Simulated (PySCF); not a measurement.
Compound: Au(CO)F, CAuFO (singlet state).
Bonds: Au1–C2, Au1–F4, C2–O3.

Method: PBE0-D3(BJ)/def2-SVP geometry optimisation, gas phase, def2 core potentials past Kr in PySCF 2.14.0; density fitting, grid level 1; the optimiser is geomeTRIC in internal coordinates, started from a GFN2-xTB structure with every atom displaced at random (about 0.03 Å).

Step 0: E = -9484.1193 eV
```
atom  x, y, z in Å  |  force x, y, z in eV/Å
Au1     0.0536   -0.0685   -0.7029   -0.085   0.455  -1.702
C2     -0.0153   -0.0092    1.0708    0.148  -0.447  -0.534
O3     -0.0415   -0.0217    2.1826   -0.142   0.178   3.246
F4      0.0866    0.0089   -2.5810    0.079  -0.185  -1.010
```

Task: Estimate the geometry and energy of step 1. (The exact step hangs on the optimiser's Hessian estimate; all steps are aligned on step 0, rigid shifts and turns removed.)

Result: E = -9484.2875 eV, largest force 0.426 eV/Å
```
atom  x, y, z in Å  |  force x, y, z in eV/Å
Au1     0.0439   -0.0292   -0.7454   -0.029   0.097  -0.084
C2     -0.0131   -0.0213    1.1286    0.044  -0.094  -0.329
O3     -0.0425   -0.0280    2.2607   -0.013   0.036  -0.010
F4      0.0950   -0.0120   -2.6744   -0.002  -0.039   0.424
```

The energy changes by -0.1682 eV. The first-order estimate −F·Δx gives -0.4172 eV and the mean of the old and new forces, exact on a quadratic surface, -0.1836 eV. The step makes an angle of 44° with the force vector and moves no atom by more than 0.096 Å.

The cost below is that of the whole optimisation. Hardware: Intel Xeon Platinum 8375C at 2.90 GHz, one thread, no GPU, on a shared host. Cost: 9.2 s of wall time, 0.30 GiB resident at most.
